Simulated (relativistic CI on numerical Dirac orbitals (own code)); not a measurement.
Line list: Forbidden lines, Mc44+

Calculated at this level of theory: Dirac-Coulomb-Breit CI, KLI orbitals optimised for each configuration, a model potential for QED, unscaled Slater integrals (own radial code, finite nucleus).

Configuration list (outside the closed core [Kr] 4d10 4f14): 5s²5p⁶5d³, 5s²5p⁶5d²5f, 5s²5p⁵5d⁴, 5s²5p⁶5d²5g, 5s²5p⁶5d²6s, 5s5p⁶5d⁴, 5s²5p⁶5d5f6s, 5s²5p⁶5d²6p, 5s5p⁶5d³5f, 5s²5p⁶5d5f5g, 5s²5p⁶5d5f², 5s²5p⁶5f³, 5s²5p⁶5f²5g, 5s²5p⁶5f²6s, 5s²5p⁶5f²6p, 5s²5p⁶5d5g², 5s²5p⁶5f5g², 5s²5p⁶5g³, 5s²5p⁶5g²6s, 5s²5p⁶5g²6p, 5s²5p⁶5d6s², 5s²5p⁶5f6s², 5s²5p⁶5g6s², 5s²5p⁶6s²6p, 5p⁶5d⁵, 5p⁵5d⁶, 5s²5p⁶5d5g6s, 5s²5p⁶5f5g6s, 5s²5p⁶5g6s6p. Double excitations out of closed p, d and f shells are left out; levels of such configurations are missing from the list, as are those of other unlisted configurations, and high levels can miss mixing partners. These lack a partner that the ground configuration has and come out too high: 5s5p⁶5d³5f.

```
λ vac (Å)                   Lower                      Upper  Type   A (s⁻¹)  E lower (eV)  E upper (eV)
   52.601   5s²5p⁶5d³ ²H11/2 [13]  5s²5p⁶5d²5f ²K°15/2 [142]    M2  4.91e+04        97.978       333.685
   198.17     5s²5p⁶5d³ ⁴F5/2 [2]       5s²5p⁶5d³ ²D3/2 [16]    M1  1.29e+05        44.655       107.221
   203.88     5s²5p⁶5d³ ⁴P3/2 [3]       5s²5p⁶5d³ ²D3/2 [16]    M1  6.67e+04        46.409       107.221
   217.01     5s²5p⁶5d³ ⁴F7/2 [8]       5s²5p⁶5d³ ²D5/2 [19]    M1  3.13e+05        92.353       149.486
   218.17     5s²5p⁶5d³ ²D3/2 [1]        5s²5p⁶5d³ ²D5/2 [7]    M1  6.28e+04         0.000        56.829
   222.17     5s²5p⁶5d³ ⁴F5/2 [2]       5s²5p⁶5d³ ²F7/2 [15]    M1  2.63e+04        44.655       100.462
   222.26     5s²5p⁶5d³ ⁴F5/2 [2]       5s²5p⁶5d³ ²F5/2 [14]    M1  2.21e+04        44.655       100.438
   229.40    5s²5p⁶5d³ ⁴P3/2 [10]       5s²5p⁶5d³ ²D5/2 [19]    M1  6.19e+05        95.438       149.486
   234.92    5s²5p⁶5d³ ⁴P5/2 [12]       5s²5p⁶5d³ ²D5/2 [19]    M1  5.47e+05        96.708       149.486
   238.19     5s²5p⁶5d³ ⁴F5/2 [2]       5s²5p⁶5d³ ⁴P5/2 [12]    M1  1.10e+05        44.655        96.708
   239.32     5s²5p⁶5d³ ²H9/2 [5]       5s²5p⁶5d³ ²F7/2 [15]    M1  1.54e+05        48.655       100.462
   239.33     5s²5p⁶5d³ ²G7/2 [6]       5s²5p⁶5d³ ²F7/2 [15]    M1  2.05e+05        48.657       100.462
   239.44     5s²5p⁶5d³ ²G7/2 [6]       5s²5p⁶5d³ ²F5/2 [14]    M1  2.76e+05        48.657       100.438
   244.14     5s²5p⁶5d³ ⁴F5/2 [2]       5s²5p⁶5d³ ⁴P3/2 [10]    M1  4.67e+05        44.655        95.438
   244.82    5s²5p⁶5d³ ⁴P3/2 [10]       5s²5p⁶5d³ ²P3/2 [18]    M1  7.07e+05        95.438       146.081
   246.04     5s²5p⁶5d³ ²D5/2 [7]       5s²5p⁶5d³ ²D3/2 [16]    M1  5.73e+05        56.829       107.221
   246.50     5s²5p⁶5d³ ⁴P3/2 [3]       5s²5p⁶5d³ ⁴P5/2 [12]    M1  6.55e+05        46.409        96.708
   247.46     5s²5p⁶5d³ ⁴P3/2 [3]       5s²5p⁶5d³ ²P1/2 [11]    M1  7.71e+04        46.409        96.511
   249.70     5s²5p⁶5d³ ⁴F7/2 [8]       5s²5p⁶5d³ ²G9/2 [17]    M1  1.05e+06        92.353       142.007
   250.12    5s²5p⁶5d³ ²P1/2 [11]       5s²5p⁶5d³ ²P3/2 [18]    M1  4.78e+05        96.511       146.081
   251.12    5s²5p⁶5d³ ⁴P5/2 [12]       5s²5p⁶5d³ ²P3/2 [18]    M1  6.11e+05        96.708       146.081
   251.37     5s²5p⁶5d³ ²H9/2 [5]      5s²5p⁶5d³ ²H11/2 [13]    M1  3.77e+05        48.655        97.978
   252.78    5s²5p⁶5d³ ²F5/2 [14]       5s²5p⁶5d³ ²D5/2 [19]    M1  3.16e+05       100.438       149.486
   252.88     5s²5p⁶5d³ ⁴P3/2 [3]       5s²5p⁶5d³ ⁴P3/2 [10]    M1  1.10e+06        46.409        95.438
   252.90    5s²5p⁶5d³ ²F7/2 [15]       5s²5p⁶5d³ ²D5/2 [19]    M1  1.97e+05       100.462       149.486
   253.59  5s²5p⁵5d⁴ ⁴I°13/2 [46]    5s²5p⁵5d⁴ ⁴I°15/2 [110]    M1  3.86e+05       269.743       318.635
   256.40     5s²5p⁶5d³ ²D3/2 [1]        5s²5p⁶5d³ ⁴P1/2 [4]    M1  2.84e+05         0.000        48.355
   257.46     5s²5p⁶5d³ ⁴P1/2 [4]       5s²5p⁶5d³ ²P1/2 [11]    M1  1.15e+06        48.355        96.511
   258.03     5s²5p⁶5d³ ²G7/2 [6]       5s²5p⁶5d³ ⁴P5/2 [12]    M1  3.67e+04        48.657        96.708
   259.93     5s²5p⁶5d³ ⁴F5/2 [2]        5s²5p⁶5d³ ⁴F7/2 [8]    M1  1.36e+06        44.655        92.353
   260.74     5s²5p⁶5d³ ⁴F9/2 [9]       5s²5p⁶5d³ ²G9/2 [17]    M1  7.45e+05        94.456       142.007
   263.33     5s²5p⁶5d³ ⁴P1/2 [4]       5s²5p⁶5d³ ⁴P3/2 [10]    M1  1.94e+05        48.355        95.438
   263.70  5s²5p⁵5d⁴ ²K°15/2 [52]    5s²5p⁵5d⁴ ⁴I°15/2 [110]    M1  4.02e+05       271.617       318.635
   267.16     5s²5p⁶5d³ ²D3/2 [1]        5s²5p⁶5d³ ⁴P3/2 [3]    M1  7.71e+05         0.000        46.409
   270.70     5s²5p⁶5d³ ²H9/2 [5]        5s²5p⁶5d³ ⁴F9/2 [9]    M1  6.31e+05        48.655        94.456
   270.72     5s²5p⁶5d³ ²G7/2 [6]        5s²5p⁶5d³ ⁴F9/2 [9]    M1  3.60e+05        48.657        94.456
   277.65     5s²5p⁶5d³ ²D3/2 [1]        5s²5p⁶5d³ ⁴F5/2 [2]    M1  9.99e+05         0.000        44.655
   281.60   5s²5p⁶5d³ ²H11/2 [13]       5s²5p⁶5d³ ²G9/2 [17]    M1  7.00e+04        97.978       142.007
   283.74     5s²5p⁶5d³ ²G7/2 [6]        5s²5p⁶5d³ ⁴F7/2 [8]    M1  3.20e+05        48.657        92.353
   284.15     5s²5p⁶5d³ ²D5/2 [7]       5s²5p⁶5d³ ²F7/2 [15]    M1  8.67e+04        56.829       100.462
   284.31     5s²5p⁶5d³ ²D5/2 [7]       5s²5p⁶5d³ ²F5/2 [14]    M1  3.10e+05        56.829       100.438
   287.40  5s²5p⁵5d⁴ ²I°13/2 [61]    5s²5p⁵5d⁴ ⁴I°15/2 [110]    M1  7.86e+04       275.494       318.635
   293.35    5s²5p⁶5d³ ²D3/2 [16]       5s²5p⁶5d³ ²D5/2 [19]    M1  1.40e+05       107.221       149.486
   310.90     5s²5p⁶5d³ ²D5/2 [7]       5s²5p⁶5d³ ⁴P5/2 [12]    M1  2.65e+05        56.829        96.708
   321.12     5s²5p⁶5d³ ²D5/2 [7]       5s²5p⁶5d³ ⁴P3/2 [10]    M1  5.12e+04        56.829        95.438
```

Terms are leading LS components. Brackets give the number of a level in order of energy, since labels repeat. The list gives strong lines, with weight on those to low levels, among the lowest 200 of 2471 levels, so that lines to higher ones, which can be the strongest, are missing. Levels whose partners in the same complex of configurations lie outside the list can be far off, and so can their lines. Rates are taken at the computed energies, electric ones in the length gauge.

At this charge energies of transitions that change n are usually good to better than 1 %, and those within a shell (Δn = 0) to a few per cent.

LS names give the leading component of a level, which can be under half, so a name can repeat, a term be missing and a line seem to break the LS rules.

Time and hardware: the calculation behind this took 4.9 s of wall time on one thread of Arm Neoverse N1. The host was shared with other jobs.
